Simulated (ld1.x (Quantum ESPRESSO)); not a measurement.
Building the PAW potential for Eu (Z = 63) (PBE, non-relativistic).

europium (Eu), PAW, made with ld1.x (Quantum ESPRESSO) 7.5 (PBE, non-relativistic). Core [Kr] 4d10, reference 4f7 5s2 5p6 5d0 6s2 6p0. Waves: 5s (bound): rcut 2.48, rcutus 2.78 bohr; 6s (bound): rcut 2.48, rcutus 2.78 bohr; 5p (bound): rcut 2.96, rcutus 3.50 bohr; 6p (bound, empty): rcut 2.96, rcutus 3.50 bohr; 5d (bound, empty): rcut 3.20, rcutus 3.98 bohr; 5d channel at 1.2 Ry: rcut 3.20, rcutus 3.98 bohr; 4f (bound): rcut 0.68, rcutus 0.72 bohr; 4f channel at 0.65 Ry: rcut 0.68, rcutus 0.72 bohr. Local part: all-electron potential smoothed inside 0.82 bohr (lloc = -2). Core correction: a·sin(br)/r model core, default radius (core density twice the valence density). Augmentation charge: PSQ, inside the norm-conserving radii.

Q: Does the generator finish with these settings?

A: Yes, a potential is produced and its reference levels are reproduced.

Q: Is the overlap operator S = 1 + Σ q|β⟩⟨β| positive definite (Bessel basis up to 400 Ry)?

A: No: its lowest eigenvalue is -1.883, in the p channel, so the generalised eigenproblem breaks down once the basis is large enough.

Its largest configuration-test error is +1347 meV (4f7 5s2 5p6 5d0 6s0 6p0), which is poor. Test run stopped at test 4 of 7 (negative rho), 1 before it not solved. Not counted: 4f6 5s2 5p6 5d0 6s0 6p0 (solver errors, printed error -2110 eV).

The ghost test of this file was not conclusive. Its overlap operator is not positive definite in a basis up to 400 Ry (lowest eigenvalue s -0.25, p -1.88), so the file is unfit for use: the generalised eigenproblem breaks down once the basis is large enough, and its test numbers describe a broken file.

Cost: the run behind this needed 2.7 s of wall time on one thread (processor not recorded).
